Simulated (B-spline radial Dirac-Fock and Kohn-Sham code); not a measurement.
Binding energies of Ra⁶⁺ at several levels of theory

System: radium as Ra⁶⁺, configuration [Xe] 4f14 5d10 6s2 6p2.

The density-functional columns are spherical, spin-unpolarised Dirac-Kohn-Sham results without Breit or QED terms: −ε is minus the orbital energy of the initial state and ΔSCF the difference of two total energies. The reference in the last column comes from Dirac-Fock energy differences between relaxed states, corrected for Breit and QED terms. All numbers are from a B-spline atomic structure program, in eV; a selection of levels is shown. The Kohn-Sham columns are given as differences from the reference. For the 1s level of heavy atoms much of the gap between ΔSCF and the reference is the Breit and QED part, -629.9 eV here; for other levels the error of the functional can be larger.

| level | PBE −ε − DF | PBE ΔSCF − DF | LDA −ε − DF | LDA ΔSCF − DF | Dirac-Fock |
| --- | --- | --- | --- | --- | --- |
| K | -19.5 | +702.9 | -97.3 | +622.4 | 103987.0 |
| L1 | -172.7 | -33.4 | -184.9 | -45.3 | 19315.9 |
| L2 | -112.8 | +68.4 | -118.8 | +62.5 | 18561.3 |
| L3 | -148.3 | -3.4 | -151.1 | -6.0 | 15521.7 |
| M1 | -108.7 | -64.4 | -111.9 | -67.4 | 4906.3 |
| M2 | -87.8 | -39.9 | -89.1 | -41.1 | 4566.8 |
| M3 | -89.4 | -47.4 | -89.8 | -47.7 | 3868.5 |
| M4 | -66.1 | -15.8 | -65.8 | -15.5 | 3327.3 |
| M5 | -68.6 | -20.4 | -68.2 | -20.0 | 3184.6 |
| N1 | -65.2 | -43.4 | -66.8 | -44.9 | 1291.8 |
| N2 | -56.1 | -34.2 | -56.8 | -34.9 | 1140.6 |
| N3 | -55.0 | -34.7 | -55.8 | -35.4 | 961.3 |
| N4 | -41.6 | -21.3 | -41.6 | -21.3 | 717.8 |
| N5 | -41.4 | -21.5 | -41.5 | -21.6 | 684.5 |
| N6 | -21.4 | -1.2 | -20.9 | -0.7 | 363.4 |
| N7 | -21.7 | -1.7 | -21.2 | -1.2 | 355.5 |
| O1 | -26.0 | -13.5 | -25.8 | -13.2 | 332.5 |
| O2 | -20.5 | -8.4 | -20.1 | -8.0 | 274.0 |
| O3 | -20.6 | -9.3 | -20.6 | -9.3 | 234.8 |
| O4 | -9.8 | +0.4 | -9.7 | +0.7 | 146.6 |
| O5 | -9.9 | +0.2 | -9.7 | +0.4 | 140.9 |
| P1 | -5.1 | +1.9 | -4.6 | +2.4 | 99.64 |
| P2,3 | -5.0 | +1.0 | -4.6 | +1.5 | 78.53 |

Values without a named source are computed, but for edge energies of neutral atoms, which are taken from tables.

Run time: one of the runs behind this took 19 s of wall time on one thread of Arm Neoverse N1. The host was shared with other jobs.
